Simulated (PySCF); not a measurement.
Isomers of CH4B2O. Isolated molecules, 0 K electronic values unless said otherwise. One relaxed conformer stands for each flexible species; it need not be the lowest. Strings in code marks are SMILES.

The LUMO from two functionals at the same geometries (B3LYP-D3(BJ)/def2-TZVP), both in PySCF: PBE-D3(BJ)/def2-TZVP and B3LYP-D3(BJ)/def2-TZVP. B3LYP has the VWN-RPA correlation part, as in Gaussian. All species were run as singlets. For `B=BOC` a triplet may lie lower, as it does in the parent HBBH.

```tsv
species	B3LYP-D3(BJ)/def2-TZVP (eV)
`OC1BB1`	-1.03
`CBB=O`	-2.98
`C=BBO`	-1.79
`B=BOC`	-3.16
`[H]/B=C/OB`	-2.37
`B1OCB1`	-2.79
```

Problem. What does PBE-D3(BJ)/def2-TZVP give for each?

Solution. 
- `OC1BB1`: -1.73
- `CBB=O`: -3.72
- `C=BBO`: -2.52
- `B=BOC`: -4.00
- `[H]/B=C/OB`: -3.24
- `B1OCB1`: -3.61
Over these rows, drawn at random from the members with no instability flagged (it was tested for open shells, ions and some series alone), PBE minus B3LYP-D3(BJ): mean -0.78 eV, from -0.87 eV to -0.70 eV.
